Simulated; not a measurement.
`FB[SeH]` + `N=C=O` → `O=C=NBF` + H₂Se  (ligand exchange at a B–Se bond)

Gas-phase electronic energies from the program, PBE0-D4/def2-TZVP geometries. CBS: MP2 limit from def2 TZ/QZ plus the TZ coupled-cluster correction, frozen cores. This one scheme is used for every species. Functionals use def2-TZVPP. B3LYP here is the variant with VWN-RPA as its local correlation; programs differ in this. For Se outer-core shells are correlated without core-valence functions, which leaves a few kJ/mol of doubt a bond. Scalar relativity is left out up to krypton. Each species was taken in one conformer, which may not be the lowest.

**Question.** Is it downhill or uphill in electronic energy at CCSD(T)/CBS, and by how much? (An estimate is asked.)

**Answer.** The program gave: Downhill: ΔE = -0.43 eV.

**Question.** What do these levels give: PBE-QIDH, revPBE, B3LYP, r2SCANh, MP2/def2-SVP, CCSD(T)/def2-TZVPP? (Best estimate.)

**Answer.** Computed: PBE-QIDH -0.46, revPBE -0.39, B3LYP -0.52, r2SCANh -0.46, MP2/def2-SVP -0.60, CCSD(T)/def2-TZVPP -0.46 eV.

Largest T1 diagnostic among the species: 0.018.

In def2-TZVPP, CCSD(T) changes the Hartree–Fock value by +0.20 eV (the triples alone add +0.03 eV) and MP2 changes it by +0.21 eV. From BLYP to BHLYP (50 % exact exchange), in def2-TZVPP and without D4, ΔE moves by −0.09 eV. Leaving LDA and LC-ωPBE aside and taking each functional with its dispersion term where it has one, the values, not all of them listed here, spread over 0.17 eV, from BHLYP-D4 to revPBE-D4. LDA lies −0.04 eV from PBE without D4.

Wall times of runs on species here (3 to 6 atoms): CCSD(T)/def2-SVP single point (4 runs), 0.51 to 3.4 s each; PBE0-D4/def2-TZVPP single point (4 runs), 0.56 to 2.6 s each; LC-wPBE/def2-TZVPP single point (2 runs), 0.72 to 2.7 s each; PBE0-D4/def2-TZVP vibrational analysis (4 runs), 4.5 to 63 s each. They ran on 2 threads of AMD EPYC 7R13 (where recorded). Some hosts were shared, and the program was a development build.
